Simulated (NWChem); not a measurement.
|  | SMILES | formula | geometry optimised at |
|---|---|---|---|
| A | ClC1CC1 | C3H5Cl | PBE0/def2-SVP |
| B | [F][Ta](=[NH])([F])[OH] | TaNH2OF2 | PBE0/def2-SVP |
| C | O[Si](O)(O)F | SiH3O3F | PBE0/def2-SVP |
| D | [SH][Pb][SH] | PbH2S2, singlet | PBE0/def2-SVP |

Rank by dipole moment, lowest first, as NWChem gives it at Hartree-Fock/def2-SVP; def2 core potentials past Kr. Flexible species stand in one conformer each, which need not be the lowest.

C (0.55 D), A (2.00 D), B (2.66 D), D (3.81 D)
